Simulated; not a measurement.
Isolated molecules relaxed with PBE0-D4/def2-TZVP; ΔE leaves out vibrations. CBS: MP2 limit from def2 TZ/QZ plus the TZ coupled-cluster correction, frozen cores. DFT in def2-TZVPP. Each species was taken in one conformer, which may not be the lowest.

Consider the ligand exchange at the Si–C bond: `CC(F)[SiH2]F` + `BCS` → `BCS[SiH2]F` + `CCF`.

| level | ΔE (kJ/mol) |
| --- | --- |
| PBE-D4 | -91.4 |
| r2SCAN-D4 | -93.5 |
| CCSD(T)/def2-TZVPP | -90.1 |
| MP2/def2-QZVPP | -97.2 |
| SCS-MP2/def2-QZVPP | -94.4 |
| HF/CBS(def2) | -95.0 |
| MP2/CBS(def2) | -98.1 |
| CCSD/CBS(def2) | -91.5 |

**Question.** What does CCSD(T)/CBS give? (Estimate.)

**Answer.** The calculation gave: -92.1 kJ/mol. The listed levels differ from it by 0.7, -1.4, 2.0, -5.1, -2.3, -2.9, -6.0, 0.6 kJ/mol.

Largest T1 diagnostic among the species: 0.011.

CCSD(T)/CBS has its own doubt, a few kJ/mol and more with outer-core shells, so smaller differences from it don't rank the levels.

Wall-clock times of runs on species here: CCSD(T)/def2-TZVPP single point (4 runs), 9.5 s to 3 min each. They ran on 2 to 4 threads of Arm Neoverse V1 or Arm Neoverse V2 (where recorded). Some shared hosts; development build.
